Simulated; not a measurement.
Reading a saddle point

A first-order saddle point of C2H7FSi, singlet, PBE0-D4/def2-TZVP, with one imaginary mode of 959i cm⁻¹:

```xyz
11
angstrom
Si 0.7861 -0.1783 -0.2202
F 0.3611 0.4304 -2.1213
H 1.3631 0.0548 -1.8095
C 0.2477 1.3270 0.7613
C -0.5763 -1.4381 0.0564
H 0.3200 1.1021 1.8317
H 0.8735 2.1973 0.5591
H -0.7960 1.5785 0.5476
H -0.5774 -1.7451 1.1083
H -0.4469 -2.3316 -0.5554
H -1.5549 -0.9970 -0.1580
```

Program: an electronic-structure code. Basis: def2-TZVPP and def2-QZVPP. Cores are frozen in the correlated methods. Extrapolation: Hartree–Fock as exp(−7.88 √X), correlation as X^−2.97.

Task: Which contacts change along the imaginary mode, and what lies on either side? (A judgement: the text doesn't fix the answer.)

Result: The calculation gives: The step is C₂H₇FSi (C[SiH](C)F) → C₂H₆Si (C[Si]C) + HF, with the molecules in contact on both sides. Shortening one way: F2–H3; lengthening the same way: Si1–F2, Si1–H3.
```csv
pair,one side (Å),saddle (Å),other side (Å)
F2–H3,2.48,1.11,0.95
Si1–F2,1.61,2.04,3.24
Si1–H3,1.49,1.71,2.29
```

Task: Which side is lower, and how far does the saddle lie above each? (To be estimated.)

Result: The calculation gives: The side with Si1–F2, Si1–H3 short is lower by 347.8 kJ/mol; the saddle lies 394.4 kJ/mol above it and 46.7 kJ/mol above the other (CCSD(T) at an estimated basis limit (MP2 extrapolated from triple and quadruple zeta, plus CCSD(T) − MP2 in triple zeta); electronic energies).

No T1 diagnostic of these runs exceeds 0.014. The restricted Hartree–Fock reference is unstable towards an unrestricted one at one or more of these structures.

Losses and insertions of silylenes and their heavier kin drive the gas-phase chemistry of silicon and germanium vapour deposition.

For scale, one of the runs: CCSD(T)/def2-TZVPP, 233 basis functions, launched by `dft run in.yaml --threads 4 --pin off --events-out ev --progress --plain --max-ram 9574MiB`. The run took 98 s on 4 CPU threads of an Arm Neoverse V1 (shared host), with 4.2 GiB of host memory at its peak.
